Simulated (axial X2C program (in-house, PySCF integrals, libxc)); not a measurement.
# Spin–orbit effects down a group: molecules with C (ions), CCSD

All values come from calculations with an in-house relativistic program for diatomic molecules, spin-free (one-electron X2C) or two-component (2c: spin–orbit coupling with atomic mean-field Coulomb and Gaunt terms, which also bring small scalar terms), in Dyall basis sets with cores contracted in-house; open shells are unrestricted.

Basis sets: Ba dyall-cv3z, Be dyall-cv3z, C dyall-v3z, Ra dyall-cv3z, Sr dyall-cv3z. Frozen shells (counts by l): BeC⁺ C 1s, Be 1s, 5 electrons correlated; SrC⁺ Sr 3s2p1d, C 1s, 13 electrons correlated; BaC⁺ Ba 4s3p2d, C 1s, 13 electrons correlated; RaC⁺ Ra 5s4p3d1f, C 1s, 13 electrons correlated. Coupled cluster in natural virtuals with an MP2 remainder. Where the outer core of a metal is frozen, bonds come out longer and ionisation energies lower. Frozen cores can differ along the series, which adds to the trend.

```tsv
molecule	spin-free state	Re (Å)	ωe (cm⁻¹)	De (eV)	2c state	Re 2c (Å)	ωe 2c (cm⁻¹)	De 2c (eV)
BeC⁺	M_S = 3/2, Λ = 0	1.576	1143.4	2.60	Ω = 3/2	1.576	1143.3	2.60
SrC⁺	M_S = 3/2, Λ = 0	2.319	521.4	2.12	Ω = 3/2	2.319	521.4	2.12
BaC⁺	M_S = 3/2, Λ = 0	2.429	481.6	2.62	Ω = 3/2	2.429	481.7	2.62
RaC⁺	M_S = 3/2, Λ = 0	2.522	458.4	2.11	Ω = 3/2	2.517	460.0	2.12
```

Problem. Work out the shifts from the spin-free to the two-component result.

Solution. 

```tsv
molecule	2c state	ΔRe (Å)	Δωe (cm⁻¹)	ΔDe (eV)
BeC⁺	Ω = 3/2	0.000	-0.1	0.00
SrC⁺	Ω = 3/2	0.000	0.0	0.00
BaC⁺	Ω = 3/2	0.000	noise	0.00
RaC⁺	Ω = 3/2	-0.005	noise	0.01
```

Shifts of one unit in the last digit are rounding. Where the truncated virtual spaces of the two runs make Δωe unreliable it is marked noise.

Fragments in 2c: C + Be+, Sr+ + C, Ba+ + C, Ra+ + C. Each entry is the lowest single determinant of a limited PBE0 search at one distance. De goes to single-determinant-based atoms at the same level (for ions the charge split of lowest energy) and is withheld (n/a) where an atom does not fit its ground term or J level. Main or longest-lived isotopes. One determinant is a doubtful description, or other states lie close, for BeC⁺, SrC⁺, BaC⁺, RaC⁺; these need not be ground states, and all values refer to the states named. With several unpaired electrons the Ω given is that of one determinant, not necessarily of the lowest component. Some light 2c atoms are not at their ground J level, so De misses part of their lowering (0.04 eV or less).

Cost: 8 timed runs behind this (inputs of 2 atoms) took 3.1 to 51 s of wall time each (median 35 s), on one thread of various Arm Neoverse and Intel Xeon processors. The hosts were shared with other jobs.
